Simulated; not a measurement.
The numbers below are computed, except where a source is named.
Species: Pa3+. Configuration: [Rn] 5f2.

Code: a radial shooting solver on a logarithmic mesh with Libxc functionals. Model: Dirac Kohn-Sham, BLYP, spin-unpolarised, spherical densities, finite nucleus; open shells fill j = l - 1/2 first; Fermi nuclear charge, rms radius 5.6995 fm.

Energy parts (hartree):
part                       energy
total                 -27286.3660
kinetic                33181.5836
electron-nucleus      -70129.1077
Hartree                10130.7403
exchange-correlation    -469.5823

Orbitals (lengths in bohr, moments of r in powers of bohr; r(max) is where P^2 peaks; r(90%) holds 90 % of the orbital's charge):
[
 {"orbital": "1s1/2", "occ.": "2", "eigenvalue (hartree)": "-4140.185", "r(max)": "0.008290", "r(90%)": "0.0257", "<r>": "0.01388"},
 {"orbital": "2s1/2", "occ.": "2", "eigenvalue (hartree)": "-770.7373", "r(max)": "0.04938", "r(90%)": "0.0909", "<r>": "0.05750"},
 {"orbital": "2p1/2", "occ.": "2", "eigenvalue (hartree)": "-743.7111", "r(max)": "0.03532", "r(90%)": "0.0788", "<r>": "0.04660"},
 {"orbital": "2p3/2", "occ.": "4", "eigenvalue (hartree)": "-610.4628", "r(max)": "0.04412", "r(90%)": "0.0922", "<r>": "0.05669"},
 {"orbital": "3s1/2", "occ.": "2", "eigenvalue (hartree)": "-194.3913", "r(max)": "0.1393", "r(90%)": "0.221", "<r>": "0.1496"},
 {"orbital": "3p1/2", "occ.": "2", "eigenvalue (hartree)": "-181.9408", "r(max)": "0.1290", "r(90%)": "0.213", "<r>": "0.1406"},
 {"orbital": "3p3/2", "occ.": "4", "eigenvalue (hartree)": "-151.3327", "r(max)": "0.1465", "r(90%)": "0.238", "<r>": "0.1588"},
 {"orbital": "3d3/2", "occ.": "4", "eigenvalue (hartree)": "-131.2534", "r(max)": "0.1127", "r(90%)": "0.213", "<r>": "0.1370"},
 {"orbital": "3d5/2", "occ.": "6", "eigenvalue (hartree)": "-125.0050", "r(max)": "0.1174", "r(90%)": "0.220", "<r>": "0.1424"},
 {"orbital": "4s1/2", "occ.": "2", "eigenvalue (hartree)": "-49.73111", "r(max)": "0.3103", "r(90%)": "0.467", "<r>": "0.3258"},
 {"orbital": "4p1/2", "occ.": "2", "eigenvalue (hartree)": "-44.10976", "r(max)": "0.3062", "r(90%)": "0.470", "<r>": "0.3242"},
 {"orbital": "4p3/2", "occ.": "4", "eigenvalue (hartree)": "-36.17514", "r(max)": "0.3404", "r(90%)": "0.521", "<r>": "0.3605"},
 {"orbital": "4d3/2", "occ.": "4", "eigenvalue (hartree)": "-27.12231", "r(max)": "0.3284", "r(90%)": "0.531", "<r>": "0.3579"},
 {"orbital": "4d5/2", "occ.": "6", "eigenvalue (hartree)": "-25.65829", "r(max)": "0.3382", "r(90%)": "0.546", "<r>": "0.3688"},
 {"orbital": "4f5/2", "occ.": "6", "eigenvalue (hartree)": "-13.77106", "r(max)": "0.2887", "r(90%)": "0.559", "<r>": "0.3597"},
 {"orbital": "4f7/2", "occ.": "8", "eigenvalue (hartree)": "-13.39371", "r(max)": "0.2930", "r(90%)": "0.567", "<r>": "0.3651"},
 {"orbital": "5s1/2", "occ.": "2", "eigenvalue (hartree)": "-11.56264", "r(max)": "0.6475", "r(90%)": "0.965", "<r>": "0.6829"},
 {"orbital": "5p1/2", "occ.": "2", "eigenvalue (hartree)": "-9.39650", "r(max)": "0.6670", "r(90%)": "1.01", "<r>": "0.7116"},
 {"orbital": "5p3/2", "occ.": "4", "eigenvalue (hartree)": "-7.54830", "r(max)": "0.7389", "r(90%)": "1.13", "<r>": "0.7910"},
 {"orbital": "5d3/2", "occ.": "4", "eigenvalue (hartree)": "-4.36699", "r(max)": "0.8027", "r(90%)": "1.30", "<r>": "0.8917"},
 {"orbital": "5d5/2", "occ.": "6", "eigenvalue (hartree)": "-4.09468", "r(max)": "0.8266", "r(90%)": "1.34", "<r>": "0.9203"},
 {"orbital": "5f5/2", "occ.": "2", "eigenvalue (hartree)": "-0.88931", "r(max)": "1.101", "r(90%)": "2.39", "<r>": "1.485"},
 {"orbital": "5f7/2", "occ.": "0", "eigenvalue (hartree)": "-0.86189", "r(max)": "1.123", "r(90%)": "2.46", "<r>": "1.521"},
 {"orbital": "6s1/2", "occ.": "2", "eigenvalue (hartree)": "-2.46981", "r(max)": "1.385", "r(90%)": "2.14", "<r>": "1.507"},
 {"orbital": "6p1/2", "occ.": "2", "eigenvalue (hartree)": "-1.84494", "r(max)": "1.513", "r(90%)": "2.40", "<r>": "1.678"},
 {"orbital": "6p3/2", "occ.": "4", "eigenvalue (hartree)": "-1.53512", "r(max)": "1.701", "r(90%)": "2.71", "<r>": "1.893"}
]

The highest occupied level is 5f5/2 at -24.199 eV. Summed over all electrons, <r^2> = 52.40 bohr^2, which gives a Langevin (diamagnetic) susceptibility term of -41.5 x 10^-6 cm^3/mol.

Time and hardware: the calculation behind this took 0.25 s on one thread (processor not recorded).
